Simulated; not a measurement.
Reactions of H8N2Si2 (`N[SiH2][SiH2]N`).

Gas-phase electronic energies from the program, PBE0-D4/def2-TZVP geometries. CCSD(T)/CBS adds triple-zeta CCSD(T) − MP2 to the extrapolated MP2 energy (def2 sets, frozen cores). This one scheme is used for every species. Functionals use def2-TZVPP. Elements past krypton have def2 core potentials. For Ge, In, Mg outer-core shells are correlated without core-valence functions, which leaves a few kJ/mol of doubt a bond. Scalar relativity is left out up to krypton. One conformer a species, not always the lowest.

| reaction | r2SCAN-D4 (kJ/mol) |
| --- | --- |
| `N[SiH2][SiH2]N` + `F[Si]1([SiH3])CS1` → `N[SiH2][SiH2][SiH3]` + `N[Si]1(F)CS1` | -33 |
| `N[SiH2][SiH2]N` + `OC(F)[SiH2][SiH3]` → `N[SiH2][SiH](N)O` + `FC[SiH2][SiH3]` | -152 |
| `N[SiH2][SiH2]N` + `C[NH][InH2]` → `CN[SiH2][SiH2]N` + `[NH2][InH2]` | -1 |
| `N[SiH2][SiH2]N` + `[SiH3][O][Mg][Cl]` → `N[SiH2][SiH](N)Cl` + `[MgH][O][SiH3]` | 77 |
| `N[SiH2][SiH2]N` + `NC[SiH](N)F` → `N[SiH2]C[SiH](N)F` + `N[SiH2]N` | -183 |
| `N[SiH2][SiH2]N` + `CS[SiH2][GeH3]` → `CS[SiH2][SiH2]N` + `N[SiH2][GeH3]` | -4 |
| `N[SiH2][SiH2]N` + `N[SiH](F)S` → `N[SiH2]S[SiH](N)F` + `N[SiH3]` | -86 |
| `N[SiH2][SiH2]N` + `[NH2][GeH2][S][GeH2][NH2]` → `N[SiH2][S][GeH2][NH2]` + `N[SiH2][GeH2][NH2]` | -27 |
| `N[SiH2][SiH2]N` + `N[Si](O)(Cl)Cl` → `N[SiH2]O[Si](N)(Cl)Cl` + `N[SiH3]` | -137 |
| `N[SiH2][SiH2]N` + HCl → `N[SiH2][SiH2]Cl` + NH₃ | -58 |

Give the CCSD(T)/CBS values in the same order. (Estimate.)

Computed: -32, -158, 0, 80, -187, -4, -86, -25, -143, -57 kJ/mol.

Largest T1 diagnostic: 0.016, for `C[NH][InH2]`.

Wall-clock times of runs on species here (2 to 15 atoms): PBE0-D4/def2-TZVPP single point (30 runs), 0.2 to 12 s each on 2 to 4 threads, plus one NVIDIA H100 GPU for 7 of the runs; PBE0-D4/def2-TZVP vibrational analysis (17 runs), 1.5 s to 4.1 min each on 2 to 4 threads. They ran on various AMD EPYC, Arm Neoverse and Intel Xeon processors (where recorded). Some hosts and some GPUs were shared, so the times are rough. The program was a development build.
